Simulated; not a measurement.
**Energy profile**

The step: C₂H₈Si (C[SiH2]C) + CH₄ → C₃H₁₀Si (C[SiH](C)C) + H₂; bonds formed: Si1–C7, H2–H6; bonds broken: Si1–H2, H6–C7 (atoms numbered as in the saddle structure below).

```
16
angstrom
Si -0.2824 -0.0967 -0.0595
H 1.3439 -0.0739 -0.6919
C -0.1908 -1.9619 -0.0335
C -0.8292 0.8391 -1.5803
H -1.4311 0.1715 0.9008
H 1.2324 0.4490 0.3040
C 0.8334 1.0045 1.4774
H 0.2649 -2.3595 -0.9417
H 0.4117 -2.2928 0.8174
H -1.1942 -2.3790 0.0916
H -0.5361 1.8896 -1.4961
H -0.3775 0.4373 -2.4884
H -1.9193 0.8069 -1.6622
H 1.8878 1.2972 1.5761
H 0.5671 0.3644 2.3181
H 0.2192 1.9044 1.4684
```

Electronic energies by CCSD(T) at an estimated basis limit (MP2 extrapolated from triple and quadruple zeta, plus CCSD(T) − MP2 in triple zeta), on PBE0-D4/def2-TZVP structures; C$_{3}$H$_{12}$Si, closed shell; no counterpoise correction. Basis: def2-TZVPP and def2-QZVPP; cores frozen in the correlated methods. Extrapolation: Hartree–Fock as exp(−7.88 √X), correlation as X^−2.97.

Give the profile in kJ/mol, counted from the separated reactants. (An estimate is asked for; the value comes from the calculation.)

Computed:
```
                                                                                                                                                               point  kJ/mol
      separated: C$_{2}$H$_{8}$Si (linked as [CH3][SiH2][CH3]; Si1, H2, C3, C4, H5, H8, H9, H10, H11, H12, H13; singlet) + CH$_{4}$ (H6, C7, H14, H15, H16; singlet)     0.0
                                                                                                                                                     start structure    -2.5
                                                                                                                                                              saddle   322.1
                                                                                                                                                       end structure    22.5
separated: C$_{3}$H$_{10}$Si (linked as [CH3][SiH]([CH3])[CH3]; Si1, C3, C4, H5, C7, H8, H9, H10, H11, H12, H13, H14, H15, H16; singlet) + H$_{2}$ (H2, H6; singlet)    24.3
```

T1 diagnostic: at most 0.011.

For scale, one of the runs: CCSD(T)/def2-TZVPP, 303 basis functions, launched by `dft run in.yaml --threads 8 --pin off --events-out ev --progress --plain --max-ram 19148MiB`. Time: 2.4 min of wall clock on 8 CPU threads of an Arm Neoverse V1; the host was shared. Peak host memory: 11 GiB.
